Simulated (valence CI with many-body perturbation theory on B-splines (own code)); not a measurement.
The numbers below are computed, except where a source is named.
Hyperfine factors and g values of Fr⁶³⁺

Level of theory: valence CI with perturbative core correlation (CI+MBPT): six valence electrons over a frozen Dirac-Fock core [Ar], a basis of 7 s, 7 p, 8 d, 6 f, 4 g, 1 h functions for each j, with the one-electron correlation potential Σ1, the two-electron term Σ2, the three-electron term Σ3, Breit, model QED; selected CI, second order for the rest, scaled by the run's own slope (own B-spline code, finite nucleus).

The last digits are not significant, and no measured levels were compared; by estimate large intervals hold to a few tenths of a per cent, small ones and those within an open d or f shell to about a per cent. Core correlation moves these levels by up to 20000 cm⁻¹, and in measured spectra 5 to 20 % of such shifts remained as error; rates that hang on mixing are uncertain with them. Among the levels kept, up to 910 cm⁻¹ of a level comes from second order outside the variational space, and about a tenth of that is noise between levels of different J, which matters for small intervals. The list stops below the first excitations out of the core. Only levels of the ground parity were solved; by the run's estimate the other parity begins above the list, which can be wrong where configurations are misplaced.

A/g_I is the dipole constant over the nuclear g factor μ/I (μ in nuclear magnetons, uniformly magnetised nucleus), B/Q the quadrupole constant per barn. Both hold the static response of the core; the bare values leave it out. Large factors of s and p1/2 electrons are usually good to 5 to 10 %; those of open d and f shells near neutrality can be off by tens of per cent, and small factors of p3/2, d and f electrons come from cancelling terms and can be off by a factor of two or in sign, in half-filled shells by more. B is blank for J = 1/2, where it vanishes, and for nearly pure S terms. Energies count from the lowest level. Levels with J = 0 are left out.

Levels are named by their leading jj configuration (3d3/2^4 stands for four electrons in 3d with j = 3/2), which in mixed levels can hold well under half, so a name can repeat and another be missing. Letters in brackets count levels of one name in rising energy.

```tsv
Level	E (eV)	g	A/g_I (MHz)	A/g_I bare	B/Q (MHz/b)	B/Q bare
(3d3/2^4 3d5/2^2) J=4	0.00	1.210	67500	69000	118000	119000
(3d3/2^4 3d5/2^2) J=2	10.30	1.227	66500	68100	-76300	-76500
(3d3/2^3 3d5/2^3) J=3 [a]	143.36	1.305	42400	44300	76.0	-103
(3d3/2^3 3d5/2^3) J=4 [a]	143.70	1.178	70300	71600	108000	108000
(3d3/2^3 3d5/2^3) J=1 [a]	149.78	1.219	73100	74600	-43900	-43900
(3d3/2^3 3d5/2^3) J=6	152.37	1.089	97700	98600	-126000	-127000
(3d3/2^3 3d5/2^3) J=5	152.88	1.121	86700	87700	63200	63600
(3d3/2^3 3d5/2^3) J=2 [a]	162.51	0.996	118000	118000	-86900	-87100
(3d3/2^3 3d5/2^3) J=3 [b]	164.28	1.063	104000	104000	10400	10100
(3d3/2^3 3d5/2^3) J=4 [b]	181.78	1.045	109000	109000	-108000	-109000
(3d3/2^3 3d5/2^3) J=1 [b]	183.58	1.262	36900	38500	88500	88800
(3d3/2^3 3d5/2^3) J=2 [b]	184.13	1.110	90200	91200	170000	171000
(3d3/2^3 3d5/2^3) J=3 [c]	184.37	1.050	108000	108000	-142000	-142000
(3d3/2^2 3d5/2^4) J=2 [a]	292.79	1.413	8740	11200	-39200	-39400
(3d3/2^2 3d5/2^4) J=4 [a]	298.97	1.097	91400	92300	32700	33200
(3d3/2^2 3d5/2^4) J=3 [a]	302.93	1.197	64600	66000	-40000	-40200
(3d3/2^2 3d5/2^4) J=5	303.89	1.079	99900	101000	-87300	-87600
(3d3/2^2 3d5/2^4) J=6	307.12	1.044	108000	109000	-121000	-121000
(3d3/2^2 3d5/2^4) J=3 [b]	313.27	0.978	123000	124000	-1770	-1750
(3d3/2^2 3d5/2^4) J=1	315.25	0.970	127000	127000	-37300	-37400
(3d3/2^2 3d5/2^4) J=4 [b]	317.00	1.031	114000	114000	8820	8670
(3d3/2^2 3d5/2^4) J=2 [b]	319.50	1.042	109000	110000	-79400	-79900
```

The calculation behind this took 3.6 min (wall time) on one thread of Intel Xeon at 2.3 GHz. The host was shared, so the time is rough.
